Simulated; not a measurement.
Values are calculated unless marked as measured or tabulated.
Species: Es3+. Configuration: [Rn] 5f10 (the NIST ground configuration).

Level of theory: Dirac Kohn-Sham, PBE, spin-unpolarised, spherical densities, finite nucleus; open shells are shared between the two j in proportion to 2j + 1; Fermi nuclear charge, rms radius 5.85 fm (estimated from 0.836 A^(1/3) + 0.57 fm) (a radial shooting solver on a logarithmic mesh with Libxc functionals).

Energy parts (eV):
part                       energy
total                  -924314.46
kinetic                1181276.90
electron-nucleus      -2429010.77
Hartree                 338359.80
exchange-correlation    -14940.38

Orbitals (lengths in bohr, moments of r in powers of bohr; r(max) is where P^2 peaks; r(90%) holds 90 % of the orbital's charge):
orbital     occ.  eigenvalue (eV)  r(90%)       <r^4>    r(max)      <r>  small-component weight
1s1/2          2        -138617.0  0.0228   1.315e-07  0.007067  0.01220                1.51e-01
2s1/2          2        -26662.66  0.0801  0.00001713   0.04325  0.05032                3.62e-02
2p1/2          2        -25815.72  0.0689   9.523e-06   0.03013  0.04025                3.65e-02
2p3/2          4        -20266.81  0.0838  0.00002060   0.04002  0.05148                2.98e-02
3s1/2          2        -6906.406   0.195   0.0006080    0.1226   0.1315                1.26e-02
3p1/2          2        -6510.534   0.187   0.0005068    0.1129   0.1229                1.26e-02
3p3/2          4        -5207.604   0.214   0.0008867    0.1323   0.1430                1.06e-02
3d3/2          4        -4582.297   0.191   0.0005502    0.1011   0.1227                1.05e-02
3d5/2          6        -4329.986   0.198   0.0006422    0.1062   0.1285                1.00e-02
4s1/2          2        -1853.601   0.407     0.01189    0.2720   0.2839                4.70e-03
4p1/2          2        -1669.301   0.407     0.01185    0.2671   0.2809                4.60e-03
4p3/2          4        -1317.235   0.461     0.01947    0.3039   0.3193                3.84e-03
4d3/2          4        -1025.377   0.463     0.01956    0.2906   0.3132                3.63e-03
4d5/2          6        -962.5121   0.478     0.02230    0.3008   0.3243                3.45e-03
4f5/2          6        -577.9789   0.473     0.02105    0.2515   0.3076                3.11e-03
4f7/2          8        -560.6306   0.480     0.02240    0.2559   0.3129                3.04e-03
5s1/2          2        -446.5257   0.816      0.1959    0.5545   0.5786                1.62e-03
5p1/2          2        -370.7253   0.847      0.2266    0.5660   0.5962                1.52e-03
5p3/2          4        -280.3497   0.962      0.3768    0.6395   0.6770                1.23e-03
5d3/2          4        -169.0916    1.08      0.5844    0.6781   0.7414                1.02e-03
5d5/2          6        -155.6519    1.12      0.6783    0.7011   0.7690                9.56e-04
6s1/2          2         -86.4014    1.80       4.586     1.161    1.266                3.99e-04
6p1/2          2         -63.5293    2.01       7.119     1.255    1.399                3.23e-04
6p3/2          4         -48.7809    2.36       13.55     1.459    1.642                2.33e-04
5f5/2    4.28571         -34.6471    1.71       3.961    0.8342    1.078                5.18e-04
5f7/2    5.71429         -32.7382    1.77       4.532    0.8513    1.110                4.93e-04

The highest occupied level is 5f7/2 at -32.738 eV. The electron density at the nucleus is 1.12e+07 e/bohr^3. For comparison, the ionisation energy in NIST's Atomic Spectra Database is 38.8 eV (semi-empirical). In exact Kohn-Sham theory the highest level is minus the ionisation energy, but local and semilocal functionals leave it too shallow, through self-interaction and a potential that decays too fast; potentials with the right tail come closer.

Beside tabulated values, note that spin-unpolarised runs miss the spin-polarisation part of the exchange energy of open shells.

Timing: the run behind this took 0.26 s (wall time) on one thread (processor not recorded).
